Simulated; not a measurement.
All-electron atom: the astatine ion At18+ in [Kr] 4d10 4f14 5s2 5p5.

All-electron calculation, non-relativistic Kohn-Sham, LB94 model potential, spin-polarised, spherical densities, point nucleus; open shells are filled with parallel spins first (spin-orbit coupling, left out, can overturn this in heavy ions); relativity is left out, which matters for an element this heavy. Program: a radial shooting solver on a logarithmic mesh with Libxc functionals.

Energy parts (hartree):
| part | energy |
|---|---|
| kinetic | 21191.3963 |
| electron-nucleus | -49377.7228 |
| Hartree | 7397.0860 |
(The LB94 potential has no energy functional, so no total or exchange-correlation energy is given.)

Orbitals (lengths in bohr, moments of r in powers of bohr; r(90%) holds 90 % of the orbital's charge):
orbital,occ.,eigenvalue (hartree),r(90%),<r>,<r^4>
1s up,1,-3152.221,0.0316,0.01779,4.496e-07
1s down,1,-3152.221,0.0316,0.01779,4.496e-07
2s up,1,-548.8870,0.114,0.07465,0.00007124
2s down,1,-548.8829,0.114,0.07465,0.00007124
2p up,3,-530.2151,0.102,0.06299,0.00004432
2p down,3,-530.2079,0.102,0.06299,0.00004432
3s up,1,-144.4452,0.272,0.1870,0.002346
3s down,1,-144.4402,0.272,0.1870,0.002346
3p up,3,-135.4051,0.264,0.1777,0.002052
3p down,3,-135.3995,0.264,0.1777,0.002052
3d up,5,-118.4883,0.238,0.1545,0.001335
3d down,5,-118.4838,0.238,0.1545,0.001335
4s up,1,-44.36495,0.577,0.4054,0.04841
4s down,1,-44.36133,0.577,0.4055,0.04846
4p up,3,-40.31555,0.585,0.4064,0.05065
4p down,3,-40.31257,0.585,0.4065,0.05071
4d up,5,-32.80644,0.600,0.4061,0.05501
4d down,5,-32.80499,0.600,0.4062,0.05507
4f up,7,-22.53567,0.623,0.4005,0.06305
4f down,7,-22.53491,0.623,0.4006,0.06308
5s up,1,-18.66945,1.14,0.8146,0.7420
5s down,1,-18.65541,1.14,0.8133,0.7380
5p up,3,-17.08645,1.18,0.8433,0.8641
5p down,2,-17.06901,1.18,0.8419,0.8595

The highest occupied level is 5p down at -464.47 eV. The electron density at the nucleus is 4.422e+05 e/bohr^3. The density falls to 0.001 e/bohr^3 at r = 1.85 bohr. The spin density at the nucleus is -1.074 e/bohr^3 (1s -0.459, 2s 0.461, 3s 0.328, 4s 0.880, 5s -2.284). Spin moment in Bohr magnetons: 1. Summed over all electrons, <r^2> = 12.07 bohr^2, which gives a Langevin (diamagnetic) susceptibility term of -9.56 x 10^-6 cm^3/mol.

Time and hardware: the run behind this took 0.34 s of wall time on one thread (processor not recorded).
